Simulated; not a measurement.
Someone proposes this structure and relaxes it. C4H12Si (intended: SMILES CC[SiH](C)C), force-field geometry of the drawing.

```xyz
17

C      1.6000     1.1454    -0.1983
C      0.9221     0.5222     1.0156
Si    -0.5901    -0.4783     0.5305
C     -0.1097    -1.8754    -0.6121
C     -1.8530     0.6124    -0.3085
H      2.4865     1.7263     0.1324
H      1.9396     0.3564    -0.9020
H      0.9040     1.8344    -0.7216
H      0.6083     1.3240     1.7166
H      1.6387    -0.1464     1.5372
H     -1.1867    -1.0449     1.7486
H      0.2839    -1.4614    -1.5628
H     -1.0015    -2.4997    -0.8248
H      0.6703    -2.4973    -0.1271
H     -1.4388     0.9969    -1.2629
H     -2.1054     1.4637     0.3563
H     -2.7684     0.0217    -0.5171
```
Charge 0, spin multiplicity 1.

Q: What does the optimisation end at, by PBE0/def2-TZVP, restricted?

A: After 6 energy evaluations the energy has fallen by 2.29 kcal/mol and the intended bonds are there. The end point (Cs): minimum.

Final geometry:
```xyz
17

C      1.6569     1.1837    -0.1854
C      0.9287     0.5304     0.9868
Si    -0.5913    -0.4777     0.5194
C     -0.1288    -1.9046    -0.6072
C     -1.8863     0.6034    -0.3011
H      2.5285     1.7539     0.1473
H      2.0122     0.4399    -0.9036
H      1.0067     1.8748    -0.7285
H      0.6156     1.2943     1.7079
H      1.6126    -0.1285     1.5342
H     -1.1719    -1.0382     1.7777
H      0.2819    -1.5475    -1.5554
H     -1.0033    -2.5195    -0.8349
H      0.6190    -2.5498    -0.1388
H     -1.5187     1.0221    -1.2419
H     -2.1734     1.4351     0.3475
H     -2.7885     0.0282    -0.5241
```

Another start of this set ends 0.19 kcal/mol lower at this level (same bonds; that end against this one: another conformation, C–C–Si–C torsions 60/177° against 61°; C1). Bonds are judged by distance (1.2 times the sum of covalent radii, 1.32 for bridging hydrogen, 1.5 where pieces are held stiffly; atoms across a flat four-ring of two O, N, S or halogen bridges, and doubly bridged s-block atoms, are not joined).
